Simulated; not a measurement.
The same redistribution along the group Mg, Zn, Cd.

Isolated molecules relaxed with PBE0-D4/def2-TZVP; ΔE leaves out vibrations. CCSD(T)/CBS is the MP2 limit (def2-TZVPP, def2-QZVPP) plus CCSD(T) − MP2 in def2-TZVPP, frozen cores. DFT in def2-TZVPP. B3LYP here is the variant with VWN-RPA as its local correlation; programs differ in this. Elements past krypton have def2 core potentials. For Cd, In, Mg outer-core shells are correlated without core-valence functions, which leaves a few kJ/mol of doubt a bond. Scalar relativity is left out up to krypton. One conformer a species, not always the lowest.

```csv
reaction,B3LYP-D4 (kJ/mol),CCSD(T)/CBS(def2) (kJ/mol)
`[F][Mg][O][SiH3]` + `C[CH2][In]([OH])[Cl]` → `C[CH2][Mg][F]` + `[OH][In]([Cl])[O][SiH3]`,131,133
`[F][Zn][O][SiH3]` + `C[CH2][In]([OH])[Cl]` → `C[CH2][Zn][F]` + `[OH][In]([Cl])[O][SiH3]`,13,19
`[F][Cd][O][SiH3]` + `C[CH2][In]([OH])[Cl]` → `C[CH2][Cd][F]` + `[OH][In]([Cl])[O][SiH3]`,-17,-17
```

Largest T1 diagnostic: 0.017, for `[F][Zn][O][SiH3]`.

Wall-clock times of runs on species here: CCSD(T)/def2-TZVPP single point (6 runs), 71 s to 7.1 min each. They ran on 2 to 4 threads of various AMD EPYC and Arm Neoverse processors (where recorded). Some shared hosts; development build.
